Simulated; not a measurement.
Relaxations of different proposals for one formula. C2H9FSi2. Multiplicity 1 throughout.

A. C[SiH2]C[SiH2]F
B. C[Si@H]([SiH3])CF
C. C[SiH2][Si@@H](C)F
D. C[C@@H]([SiH3])[SiH2]F
E. C[C@H](F)[SiH2][SiH3]
F. FCC[SiH2][SiH3]
G. CC[SiH2][SiH2]F

Task: Which start leads to the lowest structure found with B3LYP (VWN5)/def2-TZVP, restricted as run?

Result: A (final structure: same bonds; C1).

```json
[
 {"": "A", "first stationary point": "minimum", "final structure": "same bonds", "point group": "C1", "ΔE (kcal/mol)": "0.0"},
 {"": "B", "first stationary point": "minimum", "final structure": "same bonds", "point group": "C1", "ΔE (kcal/mol)": "57.8"},
 {"": "C", "first stationary point": "minimum", "final structure": "same bonds", "point group": "C1", "ΔE (kcal/mol)": "2.1"},
 {"": "D", "first stationary point": "minimum", "final structure": "same bonds", "point group": "C1", "ΔE (kcal/mol)": "14.5"},
 {"": "E", "first stationary point": "minimum", "final structure": "same bonds", "point group": "C1", "ΔE (kcal/mol)": "64.5"},
 {"": "F", "first stationary point": "minimum", "final structure": "same bonds", "point group": "C1", "ΔE (kcal/mol)": "61.4"},
 {"": "G", "first stationary point": "minimum", "final structure": "same bonds", "point group": "C1", "ΔE (kcal/mol)": "16.6"}
]
```

ΔE is the electronic energy of the final structure above the lowest one found. Bonds are judged by distance (1.2 times the sum of covalent radii, 1.32 for bridging hydrogen, 1.5 where pieces are held stiffly; atoms across a flat four-ring of two O, N, S or halogen bridges, and doubly bridged s-block atoms, are not joined). These are local relaxations, not a global search. Each isomer stands in the conformation that its start led to.
